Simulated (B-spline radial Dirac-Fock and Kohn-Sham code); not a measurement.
# Ionisation of each subshell: Pu⁷⁵⁺

System: the Pu⁷⁵⁺ ion, [Ar] 3d1; nuclear rms radius 5.8948 fm (A = 244).

The run's input, task.json:

```json
{"items": [{
  "Z": 94,
  "q": 75,
  "cfg": [[1, 0, 2], [2, 0, 2], [2, 1, 6], [3, 0, 2], [3, 1, 6], [3, 2, 1]],
  "A": 244,
  "rrms": 5.8948,
  "do": ["binding"]
}]}
```

Run with: `python xray_run.py task.json out`

Model: Dirac-Fock (average of configuration) total-energy differences with a finite nucleus, the Breit interaction including its frequency dependence, and self-energy and vacuum-polarisation corrections. Program: a B-spline atomic structure program. Correlation energy is missing from these numbers. Energies are counted from the vacuum level.

All terms are in eV, carry their sign (relaxation lowers the binding energy) and add up to the binding energy; ⟨r⟩ is the mean radius of the orbital in the initial state.

| subshell | −ε (Koopmans) | relaxation | Gaunt | retardation | self-energy | vacuum polarisation | binding energy | ⟨r⟩ (bohr) |
| --- | --- | --- | --- | --- | --- | --- | --- | --- |
| K | 129174.1 | -43.71 | -575.45 | 56.03 | -373.31 | 96.07 | 128333.7 | 0.013 |
| L1 | 29580.0 | -10.51 | -70.58 | 5.33 | -63.12 | 15.67 | 29456.7 | 0.054 |
| L2 | 28793.5 | -14.24 | -113.82 | 8.99 | -6.59 | 2.04 | 28669.9 | 0.044 |
| L3 | 24463.0 | -10.33 | -69.51 | 16.13 | -6.25 | -0.41 | 24392.6 | 0.054 |
| M1 | 11537.4 | -1.38 | -17.44 | 1.76 | -16.67 | 4.12 | 11507.8 | 0.135 |
| M2 | 11214.3 | -1.80 | -28.03 | 2.54 | -2.41 | 0.63 | 11185.3 | 0.126 |
| M3 | 10072.2 | -1.28 | -17.66 | 4.75 | -2.13 | -0.11 | 10055.8 | 0.142 |
| M4,5 | 9572.5 | -1.70 | -9.51 | 1.96 | 0.31 | -0.12 | 9563.5 | 0.125 |

For the deepest level, K (1s), the Breit terms make up -0.405 % of the binding energy, QED -0.216 % and orbital relaxation -0.034 %.

Going to the tabulated ground configuration of the next ion removes an electron from M4,5 (3d), computed at 9563.5 eV. NIST lists 9700 ± 100 eV as the ionisation energy of this species (theoretical), +136.53 eV from the computed value. Where a p, d or f shell is open in either ion the computed value averages over both j values and all terms, while the table refers to the lowest levels; that difference holds spin-orbit splitting (largest in heavy or highly charged ions), term energies where several electrons share open shells, and correlation, and it can reach 10 % or more.
